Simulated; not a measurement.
Calculated with an electronic-structure code (gas phase, PBE0-D4/def2-TZVP geometries, no zero-point term in ΔE). CCSD(T)/CBS adds triple-zeta CCSD(T) − MP2 to the extrapolated MP2 energy (def2 sets, frozen cores). Functionals use def2-TZVPP. B3LYP here is the variant with VWN-RPA as its local correlation; programs differ in this. For Se outer-core shells are correlated without core-valence functions, which leaves a few kJ/mol of doubt a bond. Scalar relativity is left out up to krypton. One conformer a species, not always the lowest. Close contacts that the SMILES don't draw, and that count in the energies: N···B 1.76 Å in `B/C=[N]\[AlH][SiH3]`.

Reaction (ligand exchange at a B–C bond): `B/C=[N]\[AlH][SiH3]` + `CC[SeH]` → `B[Se]CC` + `C=[N][AlH][SiH3]`

```tsv
level	ΔE (kcal/mol)	difference from CCSD(T)/CBS
PBE-D4	-13.5	2.5
r2SCAN-D4	-14.4	1.6
PBE0-D4	-14.0	2.0
B3LYP-D4	-18.5	-2.5
ωB97X-V	-15.2	0.8
ωB97M-V	-14.2	1.8
B2PLYP	-17.9	-1.9
PBE	-13.9	2.1
r2SCAN	-14.5	1.5
PBE0	-14.3	1.7
B3LYP	-19.3	-3.3
HF/def2-TZVPP	-25.7	-9.7
MP2/def2-TZVPP	-14.6	1.4
SCS-MP2/def2-TZVPP	-16.5	-0.5
CCSD/def2-TZVPP	-17.4	-1.4
CCSD(T)/def2-TZVPP	-16.0	0.0
HF/def2-QZVPP	-25.3	-9.3
MP2/def2-QZVPP	-14.5	1.5
SCS-MP2/def2-QZVPP	-16.4	-0.4
HF/CBS(def2)	-25.3	-9.3
MP2/CBS(def2)	-14.6	1.4
CCSD/CBS(def2)	-17.3	-1.3
CCSD(T)/CBS	-16.0	0
```

Largest T1 diagnostic among the species: 0.016.

The D4 term adds +0.7 kcal/mol with B3LYP and +0.4 kcal/mol with PBE0; it sums over pairs of atoms, weighted by their polarisabilities, and B3LYP, whose exchange is more repulsive, gets the larger term. In def2-TZVPP, CCSD(T) changes the Hartree–Fock value by +9.7 kcal/mol (the triples alone add +1.4 kcal/mol) and MP2 changes it by +11.0 kcal/mol.

CCSD(T)/CBS has its own doubt, a few kJ/mol and more with outer-core shells, so smaller differences from it don't rank the levels.

Wall-clock times of runs on species here (9 to 12 atoms): PBE-D4/def2-TZVPP single point (4 runs), 2.2 to 3.4 s each on 2 to 4 threads; B3LYP-D4/def2-TZVPP single point (4 runs), 4 to 6 s each on 2 to 4 threads; MP2/def2-QZVPP single point (4 runs), 20 to 30 s each on 2 to 4 threads; PBE0-D4/def2-TZVP vibrational analysis (2 runs), 2.1 to 2.3 min each on 2 threads. They ran on various Arm Neoverse and Intel Xeon processors (where recorded). Some hosts were shared, and the program was a development build.
